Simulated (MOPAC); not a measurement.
Input for MOPAC: PM3 on FGaH4O (SMILES O.[F][GaH2]), a point of a bond scan (R = 1.997 Å).

```
PM3 1SCF PRECISE CHARGE=0 THREADS=1
FGaH4O

Ga     0.35456496 1    -0.41925866 1    -0.04569609 1
H      0.62777610 1    -1.19264869 1     1.27827245 1
H      1.26663665 1    -0.18702205 1    -1.29555498 1
F     -1.59090910 1    -0.26960818 1    -0.47141126 1
O      0.03842161 1     1.62799176 1     0.61154418 1
H     -0.90847460 1     1.59971507 1     0.38587673 1
H      0.44160570 1     2.30195500 1     0.05002015 1
```

It printed:

```
*******************************************************************************
 **                                                                           **
 **                              MOPAC v23.2.5                                **
 **                                                                           **
 *******************************************************************************
 ** MOPAC's Digital Object Identifier: https://doi.org/10.5281/zenodo.6511958 **
 **                                                                           **
 ** Please cite the open-source release paper for use of this MOPAC version:  **
 ** J. E. Moussa and J. J. P. Stewart (2026)                                  **
 ** MOPAC: An open-source semiempirical molecular orbital program             **
 ** J. Open Source Softw., 11(119), 8025, https://doi.org/10.21105/joss.08025 **
 *******************************************************************************

                              PM3 CALCULATION RESULTS

 *******************************************************************************
 *  PM3        - The PM3 Hamiltonian to be used
 *
 *
 *
 *                 CHARGE ON SYSTEM = 0
 *
 *
 *
 *  PRECISE    - TIGHTER CRITERIA TO BE USED
 *  1SCF       - DO 1 SCF AND THEN STOP
 *  THREADS=1  - MULTI-THREADING NOT USED
 *  T=         - A TIME OF 172800.0 SECONDS REQUESTED
 *  DUMP=N     - RESTART FILE WRITTEN EVERY 7200.0 SECONDS REQUESTED
 *******************************************************************************
PM3 1SCF PRECISE CHARGE=0 THREADS=1
 FGaH4O

   ATOM   CHEMICAL          X               Y               Z
  NUMBER   SYMBOL      (ANGSTROMS)     (ANGSTROMS)     (ANGSTROMS)

     1      Ga          0.35456496  *  -0.41925866  *  -0.04569609  *
     2       H          0.62777610  *  -1.19264869  *   1.27827245  *
     3       H          1.26663665  *  -0.18702205  *  -1.29555498  *
     4       F         -1.59090910  *  -0.26960818  *  -0.47141126  *
     5       O          0.03842161  *   1.62799176  *   0.61154418  *
     6       H         -0.90847460  *   1.59971507  *   0.38587673  *
     7       H          0.44160570  *   2.30195500  *   0.05002015  *



          CARTESIAN COORDINATES

    NO.       ATOM           X           Y           Z

     1        Ga          0.3546     -0.4193     -0.0457
     2         H          0.6278     -1.1926      1.2783
     3         H          1.2666     -0.1870     -1.2956
     4         F         -1.5909     -0.2696     -0.4714
     5         O          0.0384      1.6280      0.6115
     6         H         -0.9085      1.5997      0.3859
     7         H          0.4416      2.3020      0.0500

  H: (PM3): J. J. P. STEWART, J. COMP. CHEM. 10, 209 (1989).
  O: (PM3): J. J. P. STEWART, J. COMP. CHEM. 10, 209 (1989).
  F: (PM3): J. J. P. STEWART, J. COMP. CHEM. 10, 209 (1989).
 Ga: (PM3): J. J. P. STEWART, J. COMP. CHEM. 12, 320-341 (1991).

           Empirical Formula: H4 O Ga F  =     7 atoms



      MOLECULAR POINT GROUP   :   C1


      RHF CALCULATION, NO. OF DOUBLY OCCUPIED LEVELS = 10


 -------------------------------------------------------------------------------
 PM3 1SCF PRECISE CHARGE=0 THREADS=1
 FGaH4O



     1SCF WAS SPECIFIED, SO BFGS WAS NOT USED
     SCF FIELD WAS ACHIEVED


                              PM3 CALCULATION
                                                       MOPAC v23.2.5 Linux




          FINAL HEAT OF FORMATION =        -83.03410 KCAL/MOL =    -347.41469 KJ/MOL


          COSMO AREA              =         97.02 SQUARE ANGSTROMS
          COSMO VOLUME            =         78.87 CUBIC ANGSTROMS

          IONIZATION POTENTIAL    =         11.439946 EV
          HOMO LUMO ENERGIES (EV) =        -11.440 -2.493
          NO. OF FILLED LEVELS    =         10
          MOLECULAR WEIGHT        =        108.7644         POINT GROUP:  C1

          MOLECULAR DIMENSIONS (Angstroms)

            Atom       Atom       Distance
            H     7    H     2     3.70884
            H     6    H     3     3.03700
            F     4    H     2     2.47418


          SCF CALCULATIONS        =          1





   ATOM   CHEMICAL          X               Y               Z
  NUMBER   SYMBOL      (ANGSTROMS)     (ANGSTROMS)     (ANGSTROMS)

     1      Ga          0.35456496  *  -0.41925866  *  -0.04569609  *
     2       H          0.62777610  *  -1.19264869  *   1.27827245  *
     3       H          1.26663665  *  -0.18702205  *  -1.29555498  *
     4       F         -1.59090910  *  -0.26960818  *  -0.47141126  *
     5       O          0.03842161  *   1.62799176  *   0.61154418  *
     6       H         -0.90847460  *   1.59971507  *   0.38587673  *
     7       H          0.44160570  *   2.30195500  *   0.05002015  *

                             CARTESIAN COORDINATES

   1   Ga        0.354564960    -0.419258660    -0.045696090
   2    H        0.627776100    -1.192648690     1.278272450
   3    H        1.266636650    -0.187022050    -1.295554980
   4    F       -1.590909100    -0.269608180    -0.471411260
   5    O        0.038421610     1.627991760     0.611544180
   6    H       -0.908474600     1.599715070     0.385876730
   7    H        0.441605700     2.301955000     0.050020150


           Empirical Formula: H4 O Ga F  =     7 atoms



      MOLECULAR POINT GROUP   :   C1


                  EIGENVALUES
 -39.07911 -19.82074 -18.71049 -16.74735 -15.62345 -14.21630 -13.94479 -13.67438
 -12.82197 -11.43995  -2.49282  -1.27009  -0.34580  -0.22671   2.54747   3.75149


              NET ATOMIC CHARGES AND DIPOLE CONTRIBUTIONS

  ATOM NO.   TYPE          CHARGE      No. of ELECS.   s-Pop       p-Pop
    1         Ga           0.425853        2.5741     1.15689     1.41726
    2          H          -0.003281        1.0033     1.00328
    3          H          -0.032789        1.0328     1.03279
    4          F          -0.479500        7.4795     1.63068     5.84882
    5          O          -0.360568        6.3606     1.73077     4.62979
    6          H           0.239502        0.7605     0.76050
    7          H           0.210783        0.7892     0.78922
 DIPOLE           X         Y         Z       TOTAL
 POINT-CHG.     3.515     1.163     0.612     3.753
 HYBRID        -0.754     0.802    -0.478     1.200
 SUM            2.762     1.965     0.134     3.392


          ATOMIC ORBITAL ELECTRON POPULATIONS

     Atom    s        px        py        pz
    1 Ga   1.15689   0.44486   0.24509   0.72730
    2  H   1.00328
    3  H   1.03279
    4  F   1.63068   1.93448   1.93871   1.97563
    5  O   1.73077   1.30560   1.61812   1.70608
    6  H   0.76050
    7  H   0.78922

 **********************
 *                    *
 * JOB ENDED NORMALLY *
 *                    *
 **********************




 == MOPAC DONE ==
```

The run finished.

Cost: around 0.020 core-seconds (rough).
